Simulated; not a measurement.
Final energies of [BH2]+ in kcal/mol relative to the state "singlet", each level at its own relaxed geometry (unnamed code in def2-TZVP; correlated levels with the program's default frozen cores; open shells unrestricted; singlets unrestricted at r2SCANh, unrestricted at CAM-B3LYP, restricted at MP2, restricted at CCSD(T)). A few starts can't show that the lowest structure is among them.

The multiplicity alone is fixed; the levels may sit in different spatial states of the open shells.

CCSD(T) started from a stationary point reached with r2SCANh/def2-TZVP; MP2 started from a stationary point reached with r2SCANh/def2-TZVP, and so inherits that basin.

The structure taken as zero, at frozen-core CCSD(T)/def2-TZVP:

```xyz
3

B      0.0000     0.0000     0.0000
H     -1.1765    -0.0118     0.0346
H      1.1765     0.0117    -0.0346
```
Charge +1, spin multiplicity 1.

```tsv
state	ends at CCSD(T) as	r2SCANh	CAM-B3LYP	MP2	CCSD(T)
triplet	bonds of the start, bent, 69°, with the ligands H···H only 1.47 Å apart (C2v)	83.5	93.1	95.1	96.1
singlet	bonds of the start, linear (D∞h)	0.0	0.0	0.0	0.0
```
